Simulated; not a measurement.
B2H5NSi can be A, `NB1B[SiH2]1`, or B, `BN1B[SiH2]1`.

Calculated with an electronic-structure code (gas phase, PBE0-D4/def2-TZVP geometries, no zero-point term in ΔE). CCSD(T)/CBS is the MP2 limit (def2-TZVPP, def2-QZVPP) plus CCSD(T) − MP2 in def2-TZVPP, frozen cores. DFT in def2-TZVPP. B3LYP here is the variant with VWN-RPA as its local correlation; programs differ in this. Each species was taken in one conformer, which may not be the lowest.

**Question.** Which is lower in electronic energy at CCSD(T)/CBS, and by how much? (Estimate.)

**Answer.** The calculation gave: B, by 109.0 kJ/mol.

**Question.** Give E(B) − E(A) in kJ/mol with MP2/def2-TZVPP, B3LYP-D4, BLYP-D4, HF/def2-TZVPP, B2PLYP, ωB97M-V, CCSD/def2-TZVPP. (Best estimate.)

**Answer.** The calculation gave: MP2/def2-TZVPP -111.8, B3LYP-D4 -103.0, BLYP-D4 -89.2, HF/def2-TZVPP -163.9, B2PLYP -109.5, ωB97M-V -111.9, CCSD/def2-TZVPP -118.7. None reverses the order clearly.

**Question.** Does the order hold for the free energy at 298.15 K (harmonic terms from PBE0-D4)? (Estimate.)

**Answer.** The program gave: Yes: G(B) − G(A) = -113.0 kJ/mol, for one conformer each.

Largest T1 diagnostic: 0.015.

From r2SCAN to r2SCAN0 (25 % exact exchange), in def2-TZVPP and without D4, E(B) − E(A) moves by −12.0 kJ/mol. In def2-TZVPP, CCSD(T) changes the Hartree–Fock value by +56.7 kJ/mol (the triples alone add +11.5 kJ/mol) and MP2 by +52.2 kJ/mol.

Wall times of runs on species here (9 atoms): BLYP-D4/def2-TZVPP single point (2 runs), 2 to 2.6 s each; B97M-V/def2-TZVPP single point (2 runs), 8 to 11 s each; MP2/def2-QZVPP single point (2 runs), 18 to 20 s each; PBE0-D4/def2-TZVP vibrational analysis (2 runs), 89 s to 1.7 min each. They ran on 2 threads of Arm Neoverse V2. The hosts were shared, and the program was a development build.
